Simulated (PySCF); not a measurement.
The aim was a calculation of IRb, charge -1, doublet, at the geometry of the source list (a state made from the parent by changing its charge; the spin is typed, not shown lowest) (core potentials on I, Rb) (in this run its highest filled SCF level lies above zero, so its values depend strongly on the basis, on diffuse functions most of all) with SCAN/def2-SV(P) (PySCF).

PySCF was given this input:
```python
from pyscf import gto, scf, dft

mol = gto.Mole()
mol.atom = '''
    Rb   -1.08960000   -0.77400000   -0.92830000
    I     1.08960000    0.77400000    0.92830000
'''
mol.basis = 'def2-sv(p)'
mol.ecp = {'I': 'def2-sv(p)', 'Rb': 'def2-sv(p)'}
mol.charge = -1
mol.spin = 1
mol.verbose = 3
mol.build()

mf = dft.UKS(mol)
mf.xc = 'sacn'
mf.kernel()
mf.analyze()
```

Output, abridged:

```
Traceback (most recent call last):
  File "input.py", line 17, in <module>
  File "<string>", line 2, in kernel
  File "site-packages/pyscf/scf/hf.py", line 2089, in scf
  File "site-packages/pyscf/dft/uks.py", line 184, in dump_flags
  File "site-packages/pyscf/dft/rks.py", line 371, in dump_flags
  File "site-packages/pyscf/dft/rks.py", line 403, in do_nlc
  File "site-packages/pyscf/dft/libxc.py", line 364, in is_nlc
  File "site-packages/pyscf/dft/libxc.py", line 1435, in _get_xc
  File "site-packages/pyscf/dft/libxc.py", line 1426, in _get_system_xc
  File "site-packages/pyscf/dft/libxc.py", line 1279, in __init__
  File "site-packages/pyscf/dft/libxc.py", line 686, in parse_xc
  File "site-packages/pyscf/dft/libxc.py", line 637, in parse_token
KeyError: "LibXCFunctional: name 'SACN' not found."
```

Problem. Diagnose this run.

Solution. The functional is misspelt as sacn. The run stops with an error: `KeyError: "LibXCFunctional: name 'SACN' not found."`. Mend: type scan.
```diff
 mf = dft.UKS(mol)
-mf.xc = 'sacn'
+mf.xc = 'scan'
 mf.kernel()
```
The mended run converges to -322.02137 Eh.
